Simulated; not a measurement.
Correlation energies from several functionals, in hartree. Species: N6+ 1s1; Al2+ [Ne] 3s1; Zn+ [Ar] 3d10 4s1; N [He] 2s2 2p3. Method: non-relativistic Kohn-Sham, LDA (Slater exchange, Perdew-Wang correlation), spin-polarised, spherical densities, point nucleus; computed with a radial shooting solver on a logarithmic mesh with Libxc functionals. Every spin shell is full or empty, so the densities are truly spherical. Functionals are evaluated on that one density, not self-consistently.

functional         N6+      Al2+      Zn+         N
PW92         -0.044919  -0.87670  -2.6069  -0.42562
VWN5         -0.044845  -0.88121  -2.6195  -0.42803
PZ           -0.045218  -0.87355  -2.6020  -0.42004
Wigner               0  -0.54277  -1.5244  -0.26708
Chachiyo     -0.044479  -0.86093  -2.5669  -0.41197
PBE         -0.0061833  -0.39168  -1.3749  -0.17791
PBEsol      -0.0087298  -0.46376  -1.5758  -0.21417
P86          0.0012425  -0.44032  -1.5594  -0.19512
PW91        -0.0087364  -0.43377  -1.4938  -0.19622
TPSS                 0  -0.39314  -1.3770  -0.18282
SCAN                 0  -0.39009  -1.3918  -0.18028
B95                  0  -0.46197  -1.6465  -0.18996
Tao-Mo               0  -0.35390  -1.3111  -0.15162

Cost: 4 timed runs behind this needed 0.08 to 0.25 s of wall time each, on one thread (processor not recorded).
